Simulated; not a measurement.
Es79+, configuration [Ar] 3d2. Method: non-relativistic Kohn-Sham, PBE, spin-polarised, spherical densities, point nucleus; open shells are filled with parallel spins first (spin-orbit coupling, left out, can overturn this in heavy ions); relativity is left out, which matters for an element this heavy; computed with a radial shooting solver on a logarithmic mesh with Libxc functionals.

Radial electron density D(r) = 4 pi r^2 rho(r):

```
   r/bohr * D(r) (the largest magnitude, 164, reaches the edge; | marks zero)
 0.000784 | *
 0.000973 | *
 0.001217 |  *
 0.001511 |    *
 0.001875 |      *
 0.002327 |         *
 0.002888 |             *
 0.003585 |                  *
 0.004449 |                       *
 0.005566 |                              *
 0.006908 |                                   *
 0.008573 |                                        *
  0.01064 |                                          *
  0.01321 |                                          *
  0.01639 |                                        *
  0.02034 |                                       *
  0.02545 |                                         *
  0.03158 |                                                *
   0.0392 |                                                      *
  0.04865 |                                                     *
  0.06038 |                                           *
  0.07494 |                              *
    0.093 |                          *
   0.1164 |                             *
   0.1444 |                           *
   0.1792 |                *
   0.2224 |     *
   0.2761 |*
   0.3426 *
   0.4252 *
```

D(r) has 3 maxima, at r = 0.0114, 0.0428, 0.124 bohr, and minima at 0.0199, 0.0908 bohr, inside which lie 1.95, 10.89 electrons.

The run behind this took 0.14 s of wall time on one thread (processor not recorded).
